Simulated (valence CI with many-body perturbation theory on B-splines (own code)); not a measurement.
# From CI to CI+MBPT in Bk92+

Computed by valence CI with perturbative core correlation (CI+MBPT): three valence electrons over a frozen Dirac-Fock core [He], radial functions for each j: 11 s, 11 p, 9 d, 7 f, 5 g, 2 h, 1 i, with the one-electron correlation potential Σ1 (screened to all orders), the two-electron term Σ2, the three-electron term Σ3, Breit, model QED; selected single and double excitations, second order for the rest (own B-spline code, finite nucleus).

The last digits are not significant, and no measured levels were compared; by estimate large intervals hold to a few tenths of a per cent, small ones and those within an open d or f shell to about a per cent.

Each rung adds one term. CI alone is the Dirac-Coulomb CI over the frozen core; QED comes last and gives the full result, which names the levels. Energies are above (2s^2 2p1/2) J=1/2 on the same rung, in eV.

Levels are named by their leading jj configuration (3d3/2^4 stands for four electrons in 3d with j = 3/2), which in mixed levels can hold well under half, so a name can repeat and another be missing. Letters in brackets count levels of one name in rising energy.

| Level | CI alone | Σ1 | Σ2 | Σ3 | Breit | QED | Full |
| --- | --- | --- | --- | --- | --- | --- | --- |
| (2s 2p1/2^2) J=1/2 | 441 | -0.6 | -0.4 | 0.0 | +56.2 | -48.9 | 447 |
| (2s^2 2p3/2) J=3/2 | 5381 | +0.5 | -0.1 | -0.1 | -63.6 | +1.1 | 5319 |
| (2s 2p1/2 2p3/2) J=3/2 [a] | 5697 | -0.1 | -0.2 | 0.0 | -14.7 | -47.1 | 5635 |
| (2s 2p1/2 2p3/2) J=5/2 | 5767 | -0.1 | -0.2 | -0.1 | -42.4 | -47.1 | 5677 |
| (2s 2p1/2 2p3/2) J=3/2 [b] | 5867 | -0.1 | -0.4 | -0.1 | -26.7 | -47.2 | 5793 |
| (2s 2p1/2 2p3/2) J=1/2 | 5856 | -0.1 | -0.5 | -0.1 | -13.6 | -47.2 | 5794 |
| (2p1/2^2 2p3/2) J=3/2 | 6310 | -0.7 | -0.8 | -0.1 | +33.9 | -95.2 | 6247 |
| (2s 2p3/2^2) J=5/2 | 11113 | +0.5 | -0.2 | -0.1 | -93.6 | -45.4 | 10974 |
| (2s 2p3/2^2) J=1/2 | 11249 | +0.5 | -0.2 | -0.1 | -67.0 | -45.5 | 11136 |
| (2s 2p3/2^2) J=3/2 | 11265 | +0.5 | -0.4 | -0.1 | -82.1 | -45.5 | 11137 |
| (2p1/2 2p3/2^2) J=3/2 | 11618 | -0.1 | -0.6 | -0.1 | -33.8 | -94.5 | 11489 |
| (2p1/2 2p3/2^2) J=5/2 | 11661 | -0.1 | -0.6 | -0.1 | -58.0 | -94.5 | 11508 |
| (2p1/2 2p3/2^2) J=1/2 | 11720 | -0.1 | -0.5 | -0.1 | -26.3 | -94.5 | 11598 |
| (2p3/2^3) J=3/2 | 17066 | +0.4 | -0.4 | -0.1 | -96.1 | -93.0 | 16877 |
| (2s^2 3s) J=1/2 | 20768 | +0.8 | -0.1 | -0.1 | -77.5 | +7.4 | 20698 |
| (2s^2 3p1/2) J=1/2 | 20909 | +0.6 | -0.1 | -0.1 | -63.9 | -7.6 | 20838 |
| (2s 2p1/2 3s) J=1/2 [a] | 21068 | +0.2 | -0.1 | -0.1 | -31.0 | -40.4 | 20997 |
| (2s 2p1/2 3s) J=3/2 | 21117 | +0.2 | -0.2 | -0.1 | -46.2 | -40.6 | 21030 |
| (2s 2p1/2 3s) J=1/2 [b] | 21163 | +0.2 | -0.2 | -0.1 | -38.5 | -40.6 | 21084 |
| (2s 2p1/2 3p1/2) J=1/2 [a] | 21186 | 0.0 | -0.1 | -0.1 | -17.3 | -55.2 | 21113 |
| (2s 2p1/2 3p1/2) J=3/2 | 21237 | 0.0 | -0.2 | -0.1 | -35.3 | -55.2 | 21146 |
| (2s 2p1/2 3p1/2) J=1/2 [b] | 21305 | 0.0 | -0.4 | -0.1 | -21.7 | -55.0 | 21227 |
| (2p1/2^2 3s) J=1/2 | 21584 | -0.4 | -0.6 | -0.1 | +22.9 | -88.7 | 21517 |
| (2p1/2^2 3p1/2) J=1/2 | 21691 | -0.6 | -0.6 | -0.1 | +35.4 | -103.0 | 21622 |
| (2s^2 3p3/2) J=3/2 | 22498 | +0.8 | -0.1 | -0.1 | -82.2 | -6.1 | 22410 |
| (2s^2 3d3/2) J=3/2 | 22583 | +0.8 | -0.1 | -0.1 | -87.6 | -8.9 | 22487 |
| (2s 2p1/2 3p3/2) J=3/2 [a] | 22795 | +0.2 | -0.1 | -0.1 | -34.1 | -54.3 | 22707 |
| (2s 2p1/2 3p3/2) J=5/2 | 22848 | +0.2 | -0.3 | -0.1 | -52.3 | -53.4 | 22742 |
| (2s 2p1/2 3p3/2) J=3/2 [b] | 22854 | +0.2 | -0.3 | -0.1 | -47.8 | -54.2 | 22752 |
| (2s 2p1/2 3p3/2) J=1/2 | 22856 | +0.2 | -0.3 | -0.1 | -45.3 | -54.3 | 22756 |
| (2s 2p1/2 3d3/2) J=3/2 [a] | 22863 | +0.2 | -0.1 | -0.1 | -35.6 | -56.9 | 22771 |

The middle columns are the shifts that each term adds.

Problem. How does the ionisation energy move along the ladder, and which term matters most?

Solution. CI alone 36242, + Σ1 36243, + Σ2 36243, + Σ3 36243, + Breit 36152, + QED 36143 eV. The largest step is Breit, -91 eV. NIST lists 36200 ± 400 eV (theoretical).

Cost: the calculation behind this took 1.9 min of wall time on one thread of Arm Neoverse V2. The host was shared with other jobs, which can slow a run.
